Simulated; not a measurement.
The numbers below are computed, except where a source is named.
Trend from Ne4+ to Rn4+: ionisation energy by Delta-SCF between NIST ground configurations, and size. Code: a radial shooting solver on a logarithmic mesh with Libxc functionals. Model: Dirac Kohn-Sham, PBE, spin-unpolarised, spherical densities, finite nucleus; open shells are shared between the two j in proportion to 2j + 1; Fermi nuclear charge, rms radius of each element as measured or else 0.836 A^(1/3) + 0.57 fm.

| species | configuration | IE (eV) | NIST (eV) | kind | outermost | <r> outermost (bohr) |
|---|---|---|---|---|---|---|
| Ne4+ | [He] 2s2 2p2 | 124.61 | 126.25 | exp. | 2s1/2 | 0.764 |
| Ar4+ | [Ne] 3s2 3p2 | 73.661 | 74.8 | semi-emp. | 3p3/2 | 1.34 |
| Kr4+ | [Ar] 3d10 4s2 4p2 | 63.262 | 64.7 | semi-emp. | 4p3/2 | 1.61 |
| Xe4+ | [Kr] 4d10 5s2 5p2 | 53.481 | 54.1 | semi-emp. | 5p3/2 | 1.96 |
| Rn4+ | [Hg] 6p2 | 50.332 | 53 | theory | 6p3/2 | 2.14 |

Reference values: NIST Atomic Spectra Database (exp. = measured, semi-emp. = semi-empirical, theory = theoretical value adopted there). Spin polarisation and multiplet splitting are left out, so open shells lie too high by an amount that depends on their filling. Sharing an open shell by 2j + 1 raises it above the true ground level by a part of the spin-orbit splitting, which enters the differences from NIST.

Beside tabulated values, note that spin-unpolarised runs miss the spin-polarisation part of the exchange energy of open shells.

Run times: 10 timed runs behind this took 0.04 to 0.18 s of wall time each (median 0.1 s), on one thread (processor not recorded).
